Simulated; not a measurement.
Basis sets compared for (Me2Al-mu-Cl)2 (C4H12Al2Cl2). Charge 0, multiplicity 1. Geometry r2SCAN-D4/def2-SVP. The program on 2 threads of AMD EPYC 7R13 on a shared host and a share (18 GiB) of an NVIDIA H100 80GB HBM3; times are rough, and most runs start from earlier orbitals.

```xyz
20

Al    1.6205    0.2758    0.2022
C     2.2698    0.1652    2.0316
C     2.6315    0.6679   -1.4117
Cl   -0.2984    1.6092    0.1952
Al   -1.6199   -0.2759   -0.2069
C    -2.2819   -0.1704   -2.0320
C    -2.6198   -0.6633    1.4152
Cl    0.3001   -1.6077   -0.2110
H     3.0452   -0.6132    2.1385
H     1.4658   -0.0737    2.7472
H     2.7254    1.1167    2.3569
H     3.4369   -0.0696   -1.5731
H     1.9979    0.6628   -2.3139
H     3.1132    1.6597   -1.3556
H    -3.0649    0.6011   -2.1342
H    -2.7311   -1.1260   -2.3540
H    -1.4846    0.0752   -2.7528
H    -3.4117    0.0860    1.5891
H    -3.1175   -1.6471    1.3589
H    -1.9766   -0.6727    2.3106
```

Binding counts from free atoms (Al doublet, C triplet, Cl doublet, H doublet) in the same basis, without a counterpoise term.

| level | functions | energy (Eh) | HOMO (eV) | LUMO (eV) | binding per atom (eV) | wall time |
| --- | --- | --- | --- | --- | --- | --- |
| PBE-D4/def2-SVP | 188 | -1563.6920 | -6.36 | -0.37 | 3.85 | 1.6 s |
| PBE0-D4/def2-SVP | 188 | -1563.8616 | -7.69 | 0.41 | 3.82 | 1.7 s |

Task: Estimate the rows for PBE-D4/def2-TZVP, PBE0-D4/def2-TZVP (with forces).

Result: 
```json
{"level": "PBE-D4/def2-TZVP", "functions": "344", "energy (Eh)": "-1564.3588", "HOMO (eV)": "-6.43", "LUMO (eV)": "-0.54", "binding per atom (eV)": "3.82", "wall time": "1.6 s"}
{"level": "PBE0-D4/def2-TZVP (with forces)", "functions": "344", "energy (Eh)": "-1564.5152", "HOMO (eV)": "-7.71", "LUMO (eV)": "0.27", "binding per atom (eV)": "3.79", "wall time": "2.2 s"}
```
